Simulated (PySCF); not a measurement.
Screening by computed properties: pick the candidate that meets the target.

All species are isolated and taken at one optimised geometry, non-relativistic unless stated; the electronic structure was computed with PySCF and density fitting.

Dipoles, sizes and rotational constants follow the conformer. The torsions of the flexible species, by atom-mapped SMILES:
- `[CH3:1][CH:2]([CH3:3])[SiH2:4][C@@:5]([F:6])([Cl:7])[CH2:8][SiH3:9]`: C1–C2–Si4–C5 68°, C2–Si4–C5–F6 -57°, Si4–C5–C8–Si9 -173°
- `[CH3:1][C@@H:2]([N:3]([SiH3:4])[SiH3:5])[Si+:6]([CH3:7])[CH3:8]`: C1–C2–N3–Si4 70°, C1–C2–Si6–C7 7°
- `[CH3:1][CH2:2][c:3]1[cH:4][cH:5][c:6]2[c:7]([F:8])[n:9][n:10][n:11]2[cH:12]1`: C1–C2–C3–C4 79°
- `[CH3:1]/[C:2](=[N:3]\[CH2:4][SiH3:5])[C:6]([F:7])([F:8])[F:9]`: C2–N3–C4–Si5 98°, C1–C2–C6–F7 62°
- `[CH:1]#[C:2][P:3]([CH:4]=[CH2:5])[CH2:6][PH2+:7][CH3:8]`: C2–P3–C4–C5 -28°, C2–P3–C6–P7 57°, P3–C6–P7–C8 154°
- `[F:1]/[C:2](=[CH:3]/[CH2:4][NH:5][SiH3:6])[CH:7]([F:8])[F:9]`: C2–C3–C4–N5 -117°, C3–C4–N5–Si6 -142°, F1–C2–C7–F8 -120°

The conformers of `C[SiH2]N[Si@](N)(S)N(C)C` aren't listed.

Question: Wanted: HOMO–LUMO gap below 5.5 eV (PBE0/pcSseg-1) and HOMO energy below -10 eV (PBE0/pcSseg-1), at GFN2-xTB geometries. Which candidate meets both?
A. `C/C(=N\C[SiH3])C(F)(F)F`
B. `F/C(=C/CN[SiH3])C(F)F`
C. `CC(C)[SiH2][C@@](F)(Cl)C[SiH3]`
D. `CCc1ccc2c(F)nnn2c1`
E. `C[C@@H](N([SiH3])[SiH3])[Si+](C)C`
F. `C#CP(C=C)C[PH2+]C`
G. `C[SiH2]N[Si@](N)(S)N(C)C`

Answer: E. Computed values:
| species | HOMO–LUMO gap | HOMO energy |
| --- | --- | --- |
| C[C@@H](N([SiH3])[SiH3])[Si+](C)C | 3.86 eV | -10.87 eV |
| CCc1ccc2c(F)nnn2c1 | 4.96 eV | -6.49 eV |
| C#CP(C=C)C[PH2+]C | 6.09 eV | -10.76 eV |
| F/C(=C/CN[SiH3])C(F)F | 6.37 eV | -6.99 eV |
| C/C(=N\C[SiH3])C(F)(F)F | 6.83 eV | -7.65 eV |
| C[SiH2]N[Si@](N)(S)N(C)C | 6.96 eV | -6.33 eV |
| CC(C)[SiH2][C@@](F)(Cl)C[SiH3] | 8.13 eV | -7.90 eV |

Timing: 7 timed runs behind this (PBE0/pcSseg-1 NMR shielding; inputs of 17 to 24 atoms) needed 37 s to 2.6 min of wall time each (median 2.1 min), on one thread of various Arm Neoverse and Intel Xeon processors (where recorded). Some hosts were shared with other jobs.
